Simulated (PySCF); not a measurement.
## ORD: `InChI=1S/C4H10AsFSi/c1-7-4(6)2-3-5-7/h4-5,7H,2-3H2,1H3/t4-,7-/m1/s1`

Molfile (atoms numbered from 1):
```
C4H10AsFSi
     RDKit          3D

 17 17  0  0  0  0  0  0  0  0999 V2000
    2.4715    0.3060    0.2171 C   0  0  0  0  0  0  0  0  0  0  0  0
    0.9103   -0.7625    0.4491 Si  0  0  1  0  0  4  0  0  0  0  0  0
   -0.6226    0.0078    2.0401 As  0  0  0  0  0  3  0  0  0  0  0  0
   -1.9646    0.1200    0.5745 C   0  0  0  0  0  0  0  0  0  0  0  0
   -1.3288    0.4266   -0.7783 C   0  0  0  0  0  0  0  0  0  0  0  0
   -0.2417   -0.5856   -1.0962 C   0  0  2  0  0  0  0  0  0  0  0  0
   -0.8395   -1.8275   -1.3077 F   0  0  0  0  0  0  0  0  0  0  0  0
    3.0713    0.2804    1.1217 H   0  0  0  0  0  0  0  0  0  0  0  0
    2.2190    1.3441    0.0170 H   0  0  0  0  0  0  0  0  0  0  0  0
    3.0899   -0.0513   -0.5998 H   0  0  0  0  0  0  0  0  0  0  0  0
    1.2731   -2.1870    0.5280 H   0  0  0  0  0  0  0  0  0  0  0  0
   -0.1394    1.4322    1.8530 H   0  0  0  0  0  0  0  0  0  0  0  0
   -2.7289    0.8650    0.8147 H   0  0  0  0  0  0  0  0  0  0  0  0
   -2.4697   -0.8501    0.5223 H   0  0  0  0  0  0  0  0  0  0  0  0
   -2.0948    0.4138   -1.5602 H   0  0  0  0  0  0  0  0  0  0  0  0
   -0.8721    1.4214   -0.7678 H   0  0  0  0  0  0  0  0  0  0  0  0
    0.2601   -0.3413   -2.0374 H   0  0  0  0  0  0  0  0  0  0  0  0
  1  2  1  0
  2  3  1  0
  3  4  1  0
  4  5  1  0
  5  6  1  0
  6  7  1  0
  6  2  1  0
  1  8  1  0
  1  9  1  0
  1 10  1  0
  2 11  1  1
  3 12  1  0
  4 13  1  0
  4 14  1  0
  5 15  1  0
  5 16  1  0
  6 17  1  6
M  END
```

The calculation used TDDFT B3LYP/def2-SVPD circular dichroism and optical rotation, one conformer, gas phase in PySCF 2.14.0. Geometry: GFN2-xTB.

The calculation is non-relativistic, which matters for the atoms heavier than Zn. States above about 6.8 eV lie in this functional's continuum (it starts at minus the energy of the highest occupied orbital, well below the true ionisation energy for most functionals) and depend on the basis.

Stereocentres: Si2 R, C6 R.

**Question.** What is the specific rotation at 633, 589.3, 546, 436, 405, 365, 355 nm?

**Answer.** [α] in deg dm⁻¹ (g/mL)⁻¹:
| λ (nm) | origin-invariant length gauge | modified velocity gauge | length gauge (centre of mass) | isotropic polarisability (au) |
| --- | --- | --- | --- | --- |
| 633 | +30.1 | +31.8 | +29.4 | 108.5 |
| 589.3 | +35.2 | +37.0 | +34.2 | 109.0 |
| 546 | +41.5 | +43.6 | +40.4 | 109.7 |
| 436 | +69.0 | +71.8 | +67.0 | 112.5 |
| 405 | +82.1 | +85.1 | +79.5 | 113.8 |
| 365 | +105.7 | +108.7 | +102.2 | 116.1 |
| 355 | +113.2 | +116.2 | +109.5 | 116.8 |

**Question.** And for the mirror image at 589.3 nm?

**Answer.** -35.2 deg dm⁻¹ (g/mL)⁻¹ (origin-invariant length gauge): the same size and the opposite sign.

**Question.** What is the molar rotation [Φ] = [α]·M/100 of the geometry above at 589.3 nm?

**Answer.** With M = 180.13 g/mol, +63.4 deg cm² dmol⁻¹ (origin-invariant length gauge).

The first excitation lies at 5.54 eV (224 nm) with R = -0.2 × 10⁻⁴⁰ esu² cm² (velocity form).

Cost: the PySCF run behind this (17 atoms in its input) took 3.5 min (wall time) on one thread of Arm Neoverse N1, with a peak memory of 1.1 GiB. The host was shared with other jobs, which can slow a run.
